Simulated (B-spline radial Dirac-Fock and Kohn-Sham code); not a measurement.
Level of theory: multi-electron Dirac-Fock with separately optimised hole states, Breit and Lamb-shift corrections added in first order; a B-spline atomic structure program. No correlation.

**Question.** An atom or ion in its tabulated ground configuration has these computed binding energies (the last is its least bound level). Which is it?

```
level  binding energy (eV)
   2s              26353.9
2p3/2              20239.9
3d3/2               4821.0
4d5/2               1265.6
5p1/2                658.9
5d3/2                446.9
   5f                295.9
```

**Answer.** Cf¹⁶⁺: Z = 98 with 82 electrons, [Xe] 4f14 5d10 5f2 6s2.
